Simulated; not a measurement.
The numbers below are computed, except where a source is named.
Mg2+, 10 electrons, occupied as [He] 2s1 2p6 3d1 (not the ground configuration). Code: a radial shooting solver on a logarithmic mesh with Libxc functionals. Model: non-relativistic Kohn-Sham, SCAN, spin-polarised, spherical densities, point nucleus; open shells are filled with parallel spins first; meta-GGA in the generalised Kohn-Sham scheme.

Unscreened Slater integrals over Kohn-Sham orbitals (eV). They are taken over the spin-up orbitals.

F0(3d,3d): 7.4123
F2(3d,3d): 3.7728
F4(3d,3d): 2.4301
F0(3d,2p): 9.7936
F2(3d,2p): 1.1231
G1(3d,2p): 0.55783
G3(3d,2p): 0.31108
F0(3d,2s): 9.7955
G2(3d,2s): 0.39657
F0(3d,1s): 9.8395
G2(3d,1s): 0.0017544
F0(2p,2p): 38.881
F2(2p,2p): 17.849
F0(2p,2s): 37.584
G1(2p,2s): 22.598
F0(2p,1s): 54.872
G1(2p,1s): 7.0966
F0(2s,2s): 36.775
F0(2s,1s): 51.988
G0(2s,1s): 4.1436
F0(1s,1s): 195.84

Derived for the open shells (J is the average intra-shell exchange parameter used in DFT+U). 3d: Racah B = F2/49 - 5 F4/441 = 0.04944 eV, C = 35 F4/441 = 0.1929 eV, C/B = 3.90, F4/F2 = 0.644, J = (F2 + F4)/14 = 0.4431 eV.

Time and hardware: the run behind this took 0.14 s (wall time) on one thread (processor not recorded).
